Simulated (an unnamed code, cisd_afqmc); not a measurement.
Species: GeH, charge 0, doublet. GeH (SMILES [GeH], doublet).
B3LYP-D3(BJ)/def2-TZVP minimum from the unnamed code:
```xyz
2

Ge     0.0000     0.0000    -0.0487
H      0.0000     0.0000     1.5577
```
Charge 0, spin multiplicity 2.

Atomisation energy term by term, kcal/mol (programs: unnamed code, cisd_afqmc). Radicals and triplets start from unrestricted determinants; spin-orbit coupling is neglected. Cores are frozen in correlated methods (noble-gas shells, and filled d and f shells in the p block). No relativity. The Monte Carlo rows (phaseless AFQMC, CISD trial, step 0.005/hartree) carry one-sigma bars that omit the constraint's bias. Outlying blocks are dropped, and bars are widened where a walk drifts. Over all cases where full CI ran beside it in this data, AFQMC minus full CI had a median of +0.1 mEh and passed +0.4 mEh in a tenth of the cases. CBS(X,Y): correlation extrapolated as X^-3, Hartree-Fock from the larger set (Q,5: extrapolated as (X+1)exp(-9√X)). A bracket is a step between two methods taken in the basis named. Where a partner has so few electrons that a lower coupled-cluster level is exact, that level stands in.

| term | basis | kcal/mol |
|---|---|---|
| Hartree-Fock | CBS(cc-pVQZ,cc-pV5Z) | 46.05 |
| CCSD correlation | CBS(cc-pVQZ,cc-pV5Z) | 21.29 |
| (T) | CBS(cc-pVQZ,cc-pV5Z) | 0.47 |
| CCSDT(Q) - CCSD(T) | cc-pV5Z | 0.08 |
| CCSDTQ - CCSDT(Q) | cc-pVTZ | 0.00 |
| minus zero-point energy | B3LYP-D3(BJ)/def2-TZVP, harmonic | -2.68 |
| sum: D0 |  | 65.2 |

The step beyond CCSD(T) by other levels: CCSDTQ in cc-pVDZ 0.11; AFQMC/CISD in cc-pVDZ 0.13 ± 0.05; CCSDT(Q) in cc-pVDZ 0.11; CCSDTQ in cc-pVTZ 0.08; CCSDT(Q) in cc-pVTZ 0.07; CCSDT(Q) in cc-pVQZ 0.08 kcal/mol.
